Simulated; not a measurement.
Species: Pa. Configuration: [Rn] 5f2 6d1.25 7s1.75 (fractional occupations, a model configuration).

All-electron calculation, scalar-relativistic Kohn-Sham, LDA (Slater exchange, VWN5 correlation), spin-polarised, spherical densities, finite nucleus; open shells are filled with parallel spins first (spin-orbit coupling, left out, can overturn this in heavy ions); Fermi nuclear charge, rms radius 5.6995 fm. Program: a radial shooting solver on a logarithmic mesh with Libxc functionals.

Energy parts (hartree):
| part | energy |
|---|---|
| total | -27177.0512 |
| kinetic | 31769.3876 |
| electron-nucleus | -68643.2819 |
| Hartree | 10145.9218 |
| exchange-correlation | -449.0787 |

Orbitals (lengths in bohr, moments of r in powers of bohr):
| orbital | occ. | eigenvalue (hartree) | <r^4> | <r^2> | <1/r> |
|---|---|---|---|---|---|
| 1s up | 1 | -4145.486 | 2.082e-07 | 0.0002705 | 120.1 |
| 1s down | 1 | -4145.486 | 2.082e-07 | 0.0002705 | 120.1 |
| 2s up | 1 | -771.9966 | 0.00002866 | 0.004046 | 28.31 |
| 2s down | 1 | -771.9959 | 0.00002866 | 0.004046 | 28.31 |
| 2p up | 3 | -644.4799 | 0.00002575 | 0.003593 | 23.81 |
| 2p down | 3 | -644.4792 | 0.00002575 | 0.003593 | 23.81 |
| 3s up | 1 | -194.1512 | 0.001012 | 0.02591 | 10.45 |
| 3s down | 1 | -194.1456 | 0.001012 | 0.02591 | 10.45 |
| 3p up | 3 | -158.6328 | 0.001196 | 0.02765 | 9.178 |
| 3p down | 3 | -158.6271 | 0.001195 | 0.02765 | 9.178 |
| 3d up | 5 | -127.1288 | 0.0009215 | 0.02300 | 8.529 |
| 3d down | 5 | -127.1241 | 0.0009215 | 0.02300 | 8.529 |
| 4s up | 1 | -49.05276 | 0.02063 | 0.1201 | 4.558 |
| 4s down | 1 | -49.04823 | 0.02063 | 0.1201 | 4.557 |
| 4p up | 3 | -37.43530 | 0.02850 | 0.1398 | 4.021 |
| 4p down | 3 | -37.43109 | 0.02850 | 0.1398 | 4.021 |
| 4d up | 5 | -25.52343 | 0.03601 | 0.1528 | 3.632 |
| 4d down | 5 | -25.51883 | 0.03600 | 0.1528 | 3.632 |
| 4f up | 7 | -12.82335 | 0.04259 | 0.1539 | 3.287 |
| 4f down | 7 | -12.81705 | 0.04253 | 0.1539 | 3.287 |
| 5s up | 1 | -10.81213 | 0.3797 | 0.5200 | 2.047 |
| 5s down | 1 | -10.79143 | 0.3785 | 0.5193 | 2.049 |
| 5p up | 3 | -7.23562 | 0.6281 | 0.6624 | 1.767 |
| 5p down | 3 | -7.20897 | 0.6253 | 0.6610 | 1.769 |
| 5d up | 5 | -3.42655 | 1.330 | 0.9358 | 1.457 |
| 5d down | 5 | -3.39277 | 1.322 | 0.9329 | 1.460 |
| 6s up | 1 | -1.69184 | 9.289 | 2.542 | 0.8727 |
| 6s down | 1 | -1.64760 | 9.297 | 2.542 | 0.8726 |
| 6p up | 3 | -0.83633 | 23.13 | 3.918 | 0.6931 |
| 6p down | 3 | -0.79312 | 23.36 | 3.930 | 0.6922 |
| 7s up | 1 | -0.16533 | 534.1 | 18.67 | 0.3078 |
| 7s down | 0.75 | -0.13918 | 649.9 | 20.36 | 0.2953 |
| 6d up | 1.25 | -0.09995 | 316.4 | 12.85 | 0.3942 |
| 5f up | 2 | -0.09970 | 31.43 | 3.362 | 0.8508 |
| 6d down | 0 | -0.06708 | 468.4 | 15.00 | 0.3744 |
| 5f down | 0 | -0.05774 | 39.80 | 3.539 | 0.8472 |
| 7p up | 0 | -0.04894 | 2601 | 39.93 | 0.2098 |
| 7p down | 0 | -0.03646 | 3709 | 46.97 | 0.1933 |

The highest occupied level is 5f up at -2.713 eV. The spin density at the nucleus is 32.57 e/bohr^3 (1s 0.11, 2s -0.72, 3s -2.56, 4s 2.11, 5s -13.49, 6s 0.56, 7s 46.56). The electron density at the nucleus is 6.27e+06 e/bohr^3 (large components only). Spin moment in Bohr magnetons: 3.5. Summed over all electrons, <r^2> = 104.9 bohr^2, which gives a Langevin (diamagnetic) susceptibility term of -83.1 x 10^-6 cm^3/mol.

Time and hardware: the run behind this took 0.36 s (wall time) on one thread (processor not recorded).
